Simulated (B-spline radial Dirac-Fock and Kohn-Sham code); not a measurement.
**Electron momentum distribution of Ac³⁸⁺: Compton profiles**

System: actinium as Ac³⁸⁺, configuration [Kr] 4d10 4f5.

Input of the calculation (task.json; shells as n, l, electrons):

```json
{"items": [{
  "Z": 89,
  "q": 38,
  "cfg": [[1, 0, 2], [2, 0, 2], [2, 1, 6], [3, 0, 2], [3, 1, 6], [3, 2, 10], [4, 0, 2], [4, 1, 6], [4, 2, 10], [4, 3, 5]],
  "A": 227,
  "rrms": 5.6697,
  "do": ["scatter"],
  "s": [0.0, 0.03, 0.04, 0.05, 0.07, 0.09, 0.11, 0.14, 0.17, 0.22, 0.28, 0.35, 0.44, 0.56, 0.71, 0.89, 1.13, 1.43, 1.81, 2.29, 2.9, 3.66, 4.63],
  "pz": [0, 0.1, 0.14, 0.21, 0.3, 0.44, 0.64, 0.92, 1.3, 1.9, 2.8, 4.1, 5.9, 8.5, 12.0, 18.0, 26.0, 37.0, 54.0, 79.0, 110.0],
  "hv_scatter": [2000, 8047.8, 10000, 17479.3, 20000, 30000, 50000, 1000000]
}]}
```

Command: `python xray_run.py task.json out`

Level of theory: the impulse approximation on Dirac-Fock densities; a B-spline atomic structure program. pz is in atomic units of momentum; subshell profiles are per electron, for a selection of subshells; open shells are spread over both j values by their weights.

| pz | J total | J 3s1/2 | J 3d3/2 | J 4d3/2 | J 4f7/2 |
| --- | --- | --- | --- | --- | --- |
| 0 | 2.235 | 0.0608 | 0.0252 | 0.0565 | 0.0436 |
| 0.64 | 2.228 | 0.0604 | 0.0252 | 0.0565 | 0.0436 |
| 0.92 | 2.219 | 0.0599 | 0.0252 | 0.0565 | 0.0436 |
| 1.3 | 2.203 | 0.0590 | 0.0252 | 0.0565 | 0.0436 |
| 1.9 | 2.166 | 0.0570 | 0.0252 | 0.0564 | 0.0436 |
| 2.8 | 2.082 | 0.0528 | 0.0252 | 0.0561 | 0.0436 |
| 4.1 | 1.899 | 0.0449 | 0.0252 | 0.0537 | 0.0433 |
| 5.9 | 1.558 | 0.0328 | 0.0250 | 0.0441 | 0.0412 |
| 8.5 | 1.069 | 0.0176 | 0.0242 | 0.0226 | 0.0320 |
| 12 | 0.6591 | 0.00716 | 0.0213 | 0.00570 | 0.0164 |
| 18 | 0.3437 | 0.00474 | 0.0131 | 0.00268 | 0.00349 |
| 26 | 0.1621 | 0.00325 | 0.00487 | 0.00163 | 0.000408 |
| 37 | 0.06812 | 0.000741 | 0.00105 | 0.000401 | 2.88e-05 |
| 54 | 0.02425 | 0.000151 | 0.000114 | 4.40e-05 | 1.01e-06 |
| 79 | 0.008313 | 0.000126 | 8.04e-06 | 3.03e-06 | < 1e-6 |
| 110 | 0.003117 | 6.16e-05 | < 1e-6 | < 1e-6 | < 1e-6 |

J(0) = 2.235. The 4d5/2 subshell gives the largest part, 15 %.

Mean momentum ⟨p⟩ by subshell (a.u.): 1s1/2 105, 2s1/2 37.2, 2p1/2 48.4, 2p3/2 39.8, 3s1/2 18.7, 3p1/2 22.2, 3p3/2 19.6, 3d3/2 23.6, 3d5/2 22.8, 4s1/2 10.5, 4p1/2 11.9, 4p3/2 10.9, 4d3/2 12.3, 4d5/2 12.0, 4f5/2 13.3, 4f7/2 13.2.
